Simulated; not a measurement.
`C[CH](C)[Mg][NH2]` + `C=C[Si](N)(O)Cl` → `C[CH](C)[Mg][Cl]` + `C=C[Si](N)(N)O`  (redistribution)

Isolated molecules relaxed with PBE0-D4/def2-TZVP; ΔE leaves out vibrations. CBS: MP2 limit from def2 TZ/QZ plus the TZ coupled-cluster correction, frozen cores. Functionals use def2-TZVPP. B3LYP here is the variant with VWN-RPA as its local correlation; programs differ in this. For Mg outer-core shells are correlated without core-valence functions, which leaves a few kJ/mol of doubt a bond. Each species was taken in one conformer, which may not be the lowest.

`C[CH](C)[Mg][NH2]`:

Cartesian coordinates in Å:
```
C 0.009 0.847 1.582
C 0.628 0.079 0.415
C 0.823 -1.388 0.792
Mg -0.438 0.332 -1.391
N -1.396 0.561 -3.007
H 0.598 0.728 2.504
H -0.065 1.922 1.389
H -1.002 0.493 1.816
H 1.623 0.507 0.231
H 1.348 -1.957 0.019
H 1.407 -1.494 1.719
H -0.132 -1.896 0.972
H -1.430 -0.084 -3.783
H -1.973 1.350 -3.258
```

`C=C[Si](N)(O)Cl`:

Cartesian coordinates in Å:
```
C -1.822 -0.584 0.312
C -0.853 -0.738 -0.587
Si 0.807 0.058 -0.425
N 1.041 0.517 1.199
O 1.029 1.367 -1.384
Cl 2.200 -1.281 -1.140
H -2.796 -1.052 0.199
H -1.679 0.022 1.203
H -1.049 -1.353 -1.464
H 1.816 1.124 1.418
H 0.904 -0.163 1.931
H 0.402 2.083 -1.264
```

`C[CH](C)[Mg][Cl]`:

```xyz
12

C    -0.538   -0.530   -1.200
C     0.364   -0.221   -0.007
C     0.587    1.285    0.123
Mg   -0.318   -1.098    1.776
Cl   -1.037   -2.010    3.640
H    -0.651   -1.604   -1.379
H    -1.545   -0.116   -1.072
H    -0.139   -0.091   -2.126
H     1.341   -0.687   -0.199
H     1.299    1.540    0.914
H    -0.343    1.821    0.341
H     0.979    1.712   -0.811
```

`C=C[Si](N)(N)O`:

```xyz
14

C    -1.924   -1.102    0.443
C    -0.696   -0.879    0.906
Si    0.519    0.275    0.106
N    -0.377    1.432   -0.775
N     1.630   -0.354   -1.044
O     1.430    0.779    1.387
H    -2.295   -0.597   -0.445
H    -2.610   -1.794    0.923
H    -0.383   -1.416    1.800
H    -1.193    1.868   -0.381
H     0.078    2.025   -1.451
H     1.284   -0.685   -1.930
H     2.390   -0.931   -0.720
H     2.149    1.379    1.182
```

```tsv
level	ΔE (kJ/mol)	difference from CCSD(T)/CBS
PBE-D4	-102.7	5.6
r2SCAN-D4	-110.3	-2.0
B3LYP-D4	-110.1	-1.8
ωB97X-V	-111.0	-2.7
PBE	-103.3	5.0
r2SCAN	-110.3	-2.0
B3LYP	-111.2	-2.9
SCS-MP2/def2-QZVPP	-107.8	0.5
HF/CBS(def2)	-129.6	-21.3
MP2/CBS(def2)	-105.4	2.9
CCSD(T)/CBS	-108.3	0
```

Largest T1 diagnostic among the species: 0.011.

In def2-TZVPP, CCSD(T) changes the Hartree–Fock value by +19.8 kJ/mol (the triples alone add +2.9 kJ/mol) and MP2 changes it by +22.7 kJ/mol. From PBE to PBE0 (25 % exact exchange), in def2-TZVPP and without D4, ΔE moves by −7.2 kJ/mol.

CCSD(T)/CBS has its own doubt, a few kJ/mol and more with outer-core shells, so smaller differences from it don't rank the levels.

Wall times of runs on species here (12 to 14 atoms): PBE0-D4/def2-TZVPP single point (4 runs), 1.4 to 2.7 s each on 2 to 4 threads, plus one NVIDIA H100 GPU for 2 of the runs; B3LYP-D4/def2-TZVPP single point (4 runs), 2.2 to 4.3 s each on 2 to 4 threads, plus one NVIDIA H100 GPU for 2 of the runs; r2SCAN-D4/def2-TZVPP single point (4 runs), 2 to 4.4 s each on 2 to 4 threads, plus one NVIDIA H100 GPU for 2 of the runs; MP2/def2-QZVPP single point (4 runs), 4.1 to 22 s each on 2 to 4 threads, plus one NVIDIA H100 GPU for 2 of the runs; PBE0-D4/def2-TZVP relaxation (4 runs), 12 to 42 s each on 2 to 4 threads, plus one NVIDIA H100 GPU for 2 of the runs; PBE0-D4/def2-TZVP vibrational analysis (2 runs), 91 s to 3.1 min each on 4 threads. They ran on various AMD EPYC and Arm Neoverse processors. The hosts and some GPUs were shared, and the program was a development build.
